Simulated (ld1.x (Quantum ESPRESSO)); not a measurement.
The numbers below are computed, except where a source is named.
**Hardness and transferability of assorted potentials**

Generated with ld1.x 7.5 (TM, RRKJ, ultrasoft, PAW), atompaw 4.2 or ONCVPSP 4.0.1. The cutoff is in Ry: for ld1.x and atompaw files where the sum of valence levels is converged to 10 mRy in a Bessel basis, for ONCV files where the hardest occupied wave has 1 mHa per electron of residual kinetic energy. The error is the largest all-electron minus pseudo excitation energy over each file’s own test configurations (ionisations up to +4, promotions, holes and added fractions of an electron), all of which were solved. The labels leave out finer settings (local radius, basis sizes, second energies), which also bear on the numbers. Spin-polarised tests are not counted. The rows are a selection from randomly drawn settings: files with unsolved tests, undetermined cutoffs or missed reference levels are left out.

A true bound ghost makes a file unfit for plane-wave use even where its test errors are small: the radial tests pick states by their node count and pass the ghost by.

| element | potential | cutoff (Ry) | largest error (meV) | bound ghosts |
| --- | --- | --- | --- | --- |
| F | PAW, PBE, scalar-relativistic, rc 0.75/1.20 (sp), local smoothed, core correction yes, reference 2s2 2p3 | 55 | -58 | none |
| Fe | TM, PBEsol, fully relativistic, rc 1.65/1.35/1.40 (spd), local d, core correction yes, reference 3p6 3d6 4s2 4p0 | 120 | -209 | s |
| Co | TM, LDA (PZ), fully relativistic, rc 2.10/2.25/1.75/2.15 (spdf), local smoothed, core correction yes, reference 3d7 4s1.75 4p0.25 | 90 | -157 | s |
| Ni | TM semilocal, PBE, scalar-relativistic, rc 1.72/1.25/1.05 (spd), local p, core correction no, reference 3s2 3p6 3d8 4s0 4p0 | 200 | +7550 | none |
| Br | PAW, LDA (PZ), scalar-relativistic, rc 1.40/1.50 (sp), local smoothed, core correction yes, reference 4s1 4p6 | 18 | -56 | none |
| Tb | TM, PBEsol, scalar-relativistic, rc 3.65/4.20/3.25/1.20 (spdf), local s, core correction yes, reference 4f9 5d0.5 6s1.5 6p0 | 260 | -2061 | none |
| Am | TM, LDA (PZ), scalar-relativistic, rc 2.40/1.80/3.45/2.95 (spdf), local s, core correction no, reference 6s2 6p6 6d0 7s0 7p0 | 50 | +5109 | none |

Task: Fill in the row for Al: TM, PBE, scalar-relativistic, rc 1.95/1.95/1.65 (spd), local s, core correction no, reference 3s2 3p1.

Result: cutoff 10 Ry, largest error +33 meV, bound ghosts: none.

Run times: 8 timed runs behind this needed 1.2 to 2.7 s of wall time each (median 1.9 s), on one thread (processor not recorded).
